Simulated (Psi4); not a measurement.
The aim was a calculation of hydrogen selenide (H₂Se), singlet, at a GFN2-xTB geometry with Psi4 with M06-L/def2-SV(P).

Input for Psi4:
```
memory 2 GB

molecule {
0 1
Se   -0.00212195    0.05573074   -0.00140146
H    -0.99156528   -0.98670710    0.01758038
H     1.06371165   -0.90813823    0.03006913
}

set {
  basis def2-sv(p)
}

Energy('m06-l')
print_variables()
```

Output, abridged:

```
Traceback (most recent call last):
  File "psi4", line 375, in <module>
  File "<string>", line 23, in <module>

NameError: name 'Energy' is not defined

Printing out the relevant lines from the Psithon --> Python processed input file:
    H    -0.99156528   -0.98670710    0.01758038
    H     1.06371165   -0.90813823    0.03006913
    """)
    core.IO.set_default_namespace("")
    core.set_global_option("BASIS", "def2-sv(p)")
--> Energy('m06-l')
    print_variables()

!--------------------------------!
!                                !
!  name 'Energy' is not defined  !
!                                !
!--------------------------------!
```

**Question.** Find the mistake and give the fix.

**Answer.** The driver's name is misspelt. The program stops before any SCF cycle: `NameError: name 'Energy' is not defined`. Mend: energy(...).
```diff
-Energy('m06-l')
+energy('m06-l')
 print_variables()
```
The mended run converges to -2402.37017 Eh.
